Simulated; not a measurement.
Cost and result for the atomization energy of CH3BClFO (`OB(Cl)CF`) (8 atoms, 7 bonds).

```xyz
8

O     0.504   -1.608    0.410
B     0.670   -0.345   -0.033
Cl    2.276    0.131   -0.532
C    -0.539    0.671   -0.100
F    -0.205    1.919   -0.580
H    -0.396   -1.824    0.673
H    -0.975    0.795    0.901
H    -1.334    0.261   -0.739
```

Total charge 0; spin multiplicity 1. The geometry is a stationary point of PBE0-D4/def2-TZVP. It is one conformer, not always the lowest. Program: an electronic-structure code. All runs use 2 threads of an Arm Neoverse V2 on a shared host. Times are those of one run each, without the atoms' runs, and a repeat can differ threefold. Electronic energies, without spin–orbit coupling; frozen cores. CCSD(T)/CBS adds CCSD(T) − MP2 in def2-TZVPP to the MP2 limit, and its time is that of the two runs behind it. T1 = 0.012. B3LYP takes the VWN-RPA correlation (the form of Gaussian; ORCA's B3LYP/G).

CCSD(T)/CBS is a level of theory with its own doubt, some kJ/mol a heavy atom from the limit and from the frozen cores, so smaller differences don't rank the functionals.

```json
{"level": "LDA (SPW92)/def2-TZVPP", "functions": "208", "wall time": "1.2 s"}
{"level": "BLYP-D4/def2-TZVPP", "functions": "208", "wall time": "2.2 s"}
{"level": "PBE0-D4/def2-TZVPP", "functions": "208", "wall time": "3 s"}
{"level": "CAM-B3LYP-D4/def2-TZVPP", "functions": "208", "wall time": "3.4 s"}
{"level": "CCSD(T)/def2-SVP", "functions": "89", "wall time": "4.1 s"}
{"level": "B3LYP-D4/def2-TZVPP (with forces)", "functions": "208", "wall time": "4.6 s"}
{"level": "r2SCAN-D4/def2-TZVPP (with forces)", "functions": "208", "wall time": "5.5 s"}
{"level": "ωB97X-V/def2-TZVPP", "functions": "208", "wall time": "8.5 s"}
{"level": "B97M-V/def2-TZVPP", "functions": "208", "wall time": "10 s"}
{"level": "ωB97M-V/def2-TZVPP (with forces)", "functions": "208", "wall time": "12 s"}
{"level": "MP2/def2-QZVPP", "functions": "388", "wall time": "19 s"}
{"level": "CCSD(T)/def2-TZVPP", "functions": "208", "wall time": "120 s"}
{"level": "CCSD(T)/CBS(def2)", "functions": "–", "wall time": "2.2 min"}
```

Problem. What atomization energy does each give, and how far from CCSD(T)/CBS? (An estimate is asked.)

Solution. Computed: 
```json
{"level": "LDA (SPW92)/def2-TZVPP", "atomization (kcal/mol)": "883.3", "difference from CCSD(T)/CBS": "127.9", "per bond": "18.3"}
{"level": "BLYP-D4/def2-TZVPP", "atomization (kcal/mol)": "757.0", "difference from CCSD(T)/CBS": "1.6", "per bond": "0.2"}
{"level": "PBE0-D4/def2-TZVPP", "atomization (kcal/mol)": "760.8", "difference from CCSD(T)/CBS": "5.4", "per bond": "0.8"}
{"level": "CAM-B3LYP-D4/def2-TZVPP", "atomization (kcal/mol)": "760.5", "difference from CCSD(T)/CBS": "5.1", "per bond": "0.7"}
{"level": "CCSD(T)/def2-SVP", "atomization (kcal/mol)": "719.2", "difference from CCSD(T)/CBS": "-36.2", "per bond": "-5.2"}
{"level": "B3LYP-D4/def2-TZVPP (with forces)", "atomization (kcal/mol)": "754.5", "difference from CCSD(T)/CBS": "-0.9", "per bond": "-0.1"}
{"level": "r2SCAN-D4/def2-TZVPP (with forces)", "atomization (kcal/mol)": "763.2", "difference from CCSD(T)/CBS": "7.8", "per bond": "1.1"}
{"level": "ωB97X-V/def2-TZVPP", "atomization (kcal/mol)": "757.8", "difference from CCSD(T)/CBS": "2.4", "per bond": "0.3"}
{"level": "B97M-V/def2-TZVPP", "atomization (kcal/mol)": "760.9", "difference from CCSD(T)/CBS": "5.5", "per bond": "0.8"}
{"level": "ωB97M-V/def2-TZVPP (with forces)", "atomization (kcal/mol)": "761.3", "difference from CCSD(T)/CBS": "5.9", "per bond": "0.8"}
{"level": "MP2/def2-QZVPP", "atomization (kcal/mol)": "772.8", "difference from CCSD(T)/CBS": "17.4", "per bond": "2.5"}
{"level": "CCSD(T)/def2-TZVPP", "atomization (kcal/mol)": "735.7", "difference from CCSD(T)/CBS": "-19.7", "per bond": "-2.8"}
{"level": "CCSD(T)/CBS(def2)", "atomization (kcal/mol)": "755.4", "difference from CCSD(T)/CBS": "0.0", "per bond": "0.0"}
```

At CCSD(T), def2-SVP lies −36.2 kcal/mol from the extrapolated value and def2-TZVPP −19.7 kcal/mol: correlation converges slowly with the basis, and small sets miss more of it in the bonded molecule than in its fragments. From PBE to PBE0 (25 % exact exchange), in def2-TZVPP and without D4, the atomization energy moves by −18.6 kcal/mol: exact exchange takes away binding that semilocal exchange gives to molecules. Leaving LDA and LC-ωPBE aside and taking each functional with its dispersion term where it has one, the values, not all of them listed here, spread over 52.9 kcal/mol, from BHLYP-D4 to PBE-D4. LDA lies +106.7 kcal/mol from PBE without D4, its usual overbinding.
